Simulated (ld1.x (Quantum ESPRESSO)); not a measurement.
Pseudopotential generation for Lu (Z = 71): RRKJ, PBE, scalar-relativistic.

```
Element                 : Lu (Z = 71)
Generator               : ld1.x (Quantum ESPRESSO) 7.5
Type                    : norm-conserving RRKJ (Kleinman–Bylander form)
Functional              : PBE
Relativity              : scalar-relativistic
Frozen core             : [Kr] 4d10 4f14
Valence charge          : 11
Reference configuration : 5s2 5p6 5d1 6s2 6p0
Partial waves           : 5p (bound): rc 2.10 bohr; 5d (bound): rc 3.15 bohr; 5s (bound): rc 1.20 bohr
Local potential         : the s channel
Core correction         : none
rho0                    : 0.02
```

Occupied shells without a wave of their own: 6s. They enter only through the test configuration that unscreens the potential.

Calculated quality:

```
Cutoffs needed           : 90 Ry and 160 Ry (the cutoffs (Ry, on a coarse ladder) from which the occupation-weighted sum of valence levels, in a spherical-Bessel basis at the reference potential, stays within 10 and 1 mRy of its value at 400 Ry)
Ghost test               : no extra level below or beside the all-electron valence levels (p, d, s, f tested) (spherical-Bessel basis up to 400 Ry, 20 bohr box)
Largest excitation error : -473 meV (all-electron minus pseudo) for 5s1 5p6 5d1 6s2 6p0, out of 7 test configurations
```

Generation and tests took about 2 s on one core of a shared server CPU.
